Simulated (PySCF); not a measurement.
# What went wrong, or what changed?

The sound run of [RaCl3]− (singlet) uses PySCF 2.14.0, RKS PBE, Ra CRENBL with ECP78, Cl def2-SVP; non-relativistic Hamiltonian with scalar-relativistic core potentials where named; density fitting; no spin-orbit coupling, grid (50, 194), threshold 1e-8 and 55 cycles at the relaxed geometry. This run, with dm0 from free metal ions and neutral atoms, differs:

```python
mol = gto.M(atom='''
Ra     0.00000    -0.00000     0.00000
Cl     2.93264     0.00000    -0.00000
Cl    -1.46632     2.53973     0.00000
Cl    -1.46631    -2.53974     0.00000''',
    basis={'Ra': 'CRENBL', 'Cl': 'def2-SVP'},
    ecp={'Ra': 'CRENBL'},
    charge=-1, spin=0)
mf = dft.RKS(mol, xc='PBE')
mf.grids.atom_grid = (50, 194)
mf = mf.density_fit()  # fitting sets: Ra AutoAux, Cl def2-universal-JKFIT
mf.conv_tol = 1e-08; mf.max_cycle = 8
mf.kernel(dm0)
```

Problem. What was changed, and how did it end?

Solution. The cycle limit was cut. The SCF did not converge. It was all but converged: the last energy is already the sound run's, only the stopping test failed.
```
init E= -1449.6170979655
cycle= 1 E= -1396.32750292335  delta_E= 53.3  |g|= 5.09  |ddm|= 38.5
cycle= 2 E= -1388.2255148213  delta_E=  8.1  |g|= 4.85  |ddm|= 36.5
cycle= 3 E= -1401.39912436729  delta_E= -13.2  |g|= 2.93  |ddm|= 37.6
cycle= 4 E= -1403.99979783179  delta_E= -2.6  |g|= 0.317  |ddm|= 14.2
cycle= 5 E= -1403.99996413257  delta_E= -0.000166  |g|= 0.224  |ddm|= 2.86
cycle= 6 E= -1404.01636092568  delta_E= -0.0164  |g|= 0.0868  |ddm|= 1.53
cycle= 7 E= -1404.01951630031  delta_E= -0.00316  |g|= 0.0126  |ddm|= 0.946
cycle= 8 E= -1404.01957241071  delta_E= -5.61e-05  |g|= 0.0029  |ddm|= 0.0766
SCF not converged.
```

Run from Python with OMP_NUM_THREADS=2; the lines above give its settings.
It took 1 s on 2 threads of Arm Neoverse V1 (shared host).

No frequency check is given that shows the relaxed geometry to be a minimum.
